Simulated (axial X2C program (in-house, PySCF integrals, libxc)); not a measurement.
## Ω levels of SgF⁻ from open-shell CI on d4 s2 p(π)0

Computed with an in-house all-electron X2C program for linear molecules (integrals from PySCF): two-component X2C with atomic mean-field Coulomb and Gaunt terms, basis Sg dyall-v3z, F dyall-av3z (cores contracted in-house). Orbitals come from Hartree–Fock averaged over the configuration Sg d4 s2 p(π)0; CI then distributes these electrons over the d, s, p(π) shells of Sg.

R = 2.016 Å (near the minimum of the configuration average).

Lowest levels of this model:

```
Ω  energy (cm⁻¹)     g∥                configuration
0              0   0.00                    97% d4 s2
1           2682   3.38                    97% d4 s2
0           4691   0.00                    97% d4 s2
2           4868   7.02                    97% d4 s2
1           6848   2.63                    96% d4 s2
0           8020   0.00                    96% d4 s2
3           8510   8.20                    96% d4 s2
2           8601   5.41                    95% d4 s2
1           9552   3.98                    95% d4 s2
0           9837   0.00                    96% d4 s2
0          10600   0.00                    96% d4 s2
1          11060   0.87                    96% d4 s2
2          11062   3.91                    95% d4 s2
4          11397   9.22                    96% d4 s2
3          12041   7.24                    95% d4 s2
2          12913   5.18                    94% d4 s2
0          13292   0.00                    94% d4 s2
0          14708   0.00                    93% d4 s2
3          14739   6.67                    95% d4 s2
0          15117   0.00                    94% d4 s2
4          15378   8.78                    95% d4 s2
5          16717  10.86                    96% d4 s2
4          17799   9.40                    93% d4 s2
3          17886   6.30  64% d4 s2 + 34% d3 s2 p(π)1
5          18851  10.65                    96% d4 s2
6          18942  13.00                    98% d4 s2
4          20668   9.63  52% d4 s2 + 45% d3 s2 p(π)1
5          24341  13.12   88% d3 s2 p(π)1 + 9% d4 s2
```

g∥ is the magnitude of 2⟨Lz + ge Sz⟩ for the +Ω component.

This point took 3.4 s on 1 thread of Arm Neoverse V2, on a shared host.

There is no dynamic correlation: spin–orbit spacings and, for f shells, spacings inside one term are the most reliable numbers, splittings between terms come out too wide, and energies between configurations are not reliable, so the lowest level need not be the ground state of the molecule. For d shells the ligand-field splittings (σ, π, δ) and their order can be off by a thousand cm⁻¹ or more. At most 4 roots were kept for each Ω > 0 (twice that for Ω = 0) within 3.2 eV of the lowest, so higher up levels can be missing between those listed; levels with Ω > 0 are doubly degenerate and listed once, Ω = 0 levels singly. Some active spinors are only partly of the character that their shell is named for, so the shell names and counts are nominal. States that fill the shells left empty in the average are placed too high. For an anion, levels above electron detachment are held by the basis set.
